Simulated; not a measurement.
P V, 11 electrons, occupied as [He] 2s1.5 2p6 3s1.5 (fractional occupations, a model configuration). Method: scalar-relativistic Kohn-Sham, XLYP, spin-polarised, spherical densities, finite nucleus; open shells are filled with parallel spins first; Fermi nuclear charge, rms radius 3.1889 fm; computed with a radial shooting solver on a logarithmic mesh with Libxc functionals.

Normalised radial functions P(r) = r R(r), r in bohr:

r         1s down    3s up
0.009513   0.9439   0.0974
0.012      1.1453   0.1180
0.01513    1.3761   0.1414
0.01908    1.6335   0.1672
0.02406    1.9096   0.1941
0.03035    2.1897   0.2200
0.03827    2.4510   0.2415
0.04826    2.6616   0.2536
0.06086    2.7827   0.2494
0.07737    2.7715   0.2197
0.09758    2.5983   0.1583
0.1231     2.2609   0.0600
0.1552     1.7925  -0.0729
0.1957     1.2657  -0.2262
0.2468     0.7739  -0.3704
0.3113     0.3955  -0.4617
0.3925     0.1616  -0.4511
0.495      0.0500  -0.3042
0.6243     0.0109  -0.0228
0.7873     0.0016   0.3390
0.9929     0.0001   0.6792
1.262      0.0000   0.8848
1.592      0.0000   0.8647
2.007      0.0000   0.6535
2.532      0.0000   0.3755
3.193      0.0000   0.1577
4.026      0.0000   0.0439
5.078      0.0000   0.0075

1s down: eigenvalue -2159.4 eV, 0 radial nodes, <r> = 0.104 bohr, 90 % of the charge inside 0.185 bohr. 3s up: eigenvalue -61.782 eV, 2 radial nodes at r = 0.138, 0.634 bohr, <r> = 1.55 bohr, 90 % of the charge inside 2.29 bohr.

Cost: the run behind this took 0.27 s on one thread (processor not recorded).
